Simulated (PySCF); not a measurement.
**How methods differ on the ionisation energy of Rn**

Rn [Rn] (1S) → Rn⁺ [Xe] 4f14 5d10 6s2 6p5 (2P), as a difference of total energies. Calculation: PySCF 2.14, in aug-cc-pwCVTZ-DK3 (11s10p8d5f1g, 125 functions); the spin-free X2C one-electron Hamiltonian (Gaussian nucleus). Correlated levels: valence: [Xe] 4f14 5d10 frozen; valence and next inner shell: [Kr] 4d10 4f14 frozen. The calculations carry no spin-orbit coupling.

| method | ionisation energy (eV) | plus first-order spin-orbit estimate | error of that sum (eV) |
| --- | --- | --- | --- |
| UHF | 10.747 | 9.626 | -1.122 |
| LDA | 11.921 | 10.800 | +0.052 |
| PBE | 11.606 | 10.485 | -0.263 |
| PBE0 | 11.661 | 10.540 | -0.208 |
| r2SCAN | 11.656 | 10.535 | -0.213 |
| MP2 (valence) | 11.533 | 10.412 | -0.336 |
| SCS-MP2 (valence) | 11.478 | 10.357 | -0.391 |
| MP2 (valence and next inner shell) | 11.731 | 10.610 | -0.138 |
| SCS-MP2 (valence and next inner shell) | 11.610 | 10.489 | -0.259 |

Reference: 10.748 eV (measured; NIST Atomic Spectra Database, ionization energies).

A first-order spin-orbit estimate (lowest level to lowest level, LS coupling) adds -1.121 eV.

Errors of the correlated levels include the incompleteness of this basis and the frozen core.
